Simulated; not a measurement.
Reactions of C$_{3}$H$_{9}$FSi (`FCCC[SiH3]`).

Computed with an electronic-structure code on PBE0-D4/def2-TZVP structures; ΔE is electronic, products minus reactants. CBS: MP2 limit from def2 TZ/QZ plus the TZ coupled-cluster correction, frozen cores. This one scheme is used for every species, atoms too. DFT in def2-TZVPP. No spin–orbit coupling; open shells (•) take unrestricted orbitals. Spin–orbit coupling would lower the free atoms: a little for C, F, Si. def2 core potentials past Kr. For Ge, In, Sn outer-core shells are correlated without core-valence functions, so the limit isn't a true one: a few kJ/mol of doubt a bond, and 10 to 20 or more in all where bonds break to atoms. Scalar relativity is left out up to krypton. Each species was taken in one conformer, which may not be the lowest.

```csv
reaction,PBE0-D4 (kJ/mol),HF/CBS(def2) (kJ/mol),CCSD(T)/CBS(def2) (kJ/mol)
`FCCC[SiH3]` → `[CH2]CCF`• + `[SiH3]`•,359,260,378
`FCCC[SiH3]` + HCl → `FCCCl` + `C[SiH3]`,14,6,16
`FCCC[SiH3]` + H₂ → `CC[SiH3]` + `CF`,-44,-64,-42
`FCCC[SiH3]` + `[OH][In]([F])[SH]` → `[F][In]([SH])[O][SiH3]` + `CCCF`,-98,-137,-109
`FCCC[SiH3]` → `CCCF` + `[SiH2]`,238,205,227
`FCCC[SiH3]` + `C[CH2][Al]([NH2])[OH]` → `[NH2][Al]([OH])[CH2][SiH3]` + `CCCCF`,-37,-39,-38
`FCCC[SiH3]` → 3 C• + F• + 9 H• + Si•,5122,3872,5121
`FCCC[SiH3]` + `[OH][SnH3]` → `FC[O][SnH3]` + `CC[SiH3]`,9,4,13
`FCCC[SiH3]` + H₂S → `FCCCS` + SiH₄,38,37,39
`FCCC[SiH3]` + `B[NH][GeH3]` → `B[N]([GeH3])CF` + `CC[SiH3]`,13,18,14
```

Largest T1 diagnostic: 0.016, for `[OH][In]([F])[SH]`.

Wall times of runs on species here (2 to 14 atoms): PBE0-D4/def2-TZVPP single point (23 runs), 0.05 to 6.5 s each; PBE0-D4/def2-TZVP vibrational analysis (19 runs), 0.15 s to 4.4 min each. They ran on 2 to 4 threads of various AMD EPYC, Arm Neoverse and Intel Xeon processors (where recorded). Some hosts were shared, and the program was a development build.
